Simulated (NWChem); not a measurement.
```csv
,SMILES,formula,geometry optimised at
A,[Cl][Al]([NH2])[Cl],AlNH2Cl2,PBE0/def2-SVP
B,[SiH2]1[SiH2][Si@@H](C)NC1,C2H11NSi3,PBE-D3(BJ)/def2-SVP
C,[AlH2][SH],AlH3S,PBE0/def2-SVP
D,CN[Si@H](O)F,CH6FNOSi,PBE0/def2-SVP
```

Problem. Rank by dipole moment, lowest first, as NWChem gives it at M06-L/def2-SVP. Flexible species stand in one conformer each, which need not be the lowest.

Solution. D (0.91 D), C (1.20 D), B (1.54 D), A (2.66 D)
